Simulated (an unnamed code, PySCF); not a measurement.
Species: hydrogen fluoride with 1 CH3OH, CH5FO, net charge 0, singlet state. SMILES: CO.F
Coordinates optimised at B3LYP-D3(BJ)/def2-TZVP (unnamed code):
```xyz
8

F      0.0272    -1.7417     0.8145
H     -0.2712    -0.9032     0.4831
C      0.5842     1.2305    -0.5789
O     -0.6190     0.5612    -0.1790
H      1.0934     0.6914    -1.3810
H      1.2289     1.2540     0.2963
H      0.3720     2.2536    -0.8952
H     -1.2218     0.5067    -0.9281
```
Charge 0, spin multiplicity 1.

Property: vertical triplet-singlet gap (E(triplet) - E(singlet); each state is the SCF solution reached for its spin), in eV. Correlated levels leave the core frozen unless marked. Open shells are spin-unrestricted. Spin-orbit coupling is left out. No relativistic terms. CBS marks a two-point X^-3 extrapolation of the correlation energy; Hartree-Fock from the larger set. [CCSD(T)-MP2]/basis is that difference in the basis named.

| level | program | vertical triplet-singlet gap (eV) |
|---|---|---|
| HF/aug-cc-pVTZ | unnamed code | 6.48 |
| HF/aug-cc-pVQZ | unnamed code | 6.48 |
| SVWN5/def2-TZVPD | unnamed code | 6.80 |
| PBE/def2-TZVPD | unnamed code | 6.75 |
| B3LYP/def2-TZVPD | unnamed code | 7.04 |
| PBE0/def2-TZVPD | unnamed code | 7.06 |
| BHLYP/def2-TZVPD | unnamed code | 7.20 |
| M06-2X/def2-TZVPD | PySCF | 7.44 |
| CAM-B3LYP/def2-TZVPD | unnamed code | 7.21 |
| wB97M-V/def2-TZVPD | unnamed code | 7.32 |
| wB97X-V/def2-TZVPD | unnamed code | 7.40 |
| MP2/aug-cc-pVDZ | unnamed code | 7.64 |
| MP2/aug-cc-pVTZ | unnamed code | 7.76 |
| RI-MP2/aug-cc-pVQZ | unnamed code | 7.82 |
| SCS-MP2/aug-cc-pVDZ | unnamed code | 7.64 |
| SCS-MP2/aug-cc-pVTZ | unnamed code | 7.77 |
| CCSD/aug-cc-pVTZ | unnamed code | 7.33 |
| CCSD(T)/aug-cc-pVDZ | unnamed code | 7.23 |
| CCSD(T)/aug-cc-pVTZ | unnamed code | 7.33 |
| RI-MP2/CBS(aug-cc-pVTZ,aug-cc-pVQZ)+[CCSD(T)-MP2]/aug-cc-pVDZ | unnamed code | 7.45 |
| RI-MP2/CBS(aug-cc-pVTZ,aug-cc-pVQZ)+[CCSD(T)-MP2]/aug-cc-pVTZ | unnamed code | 7.43 |
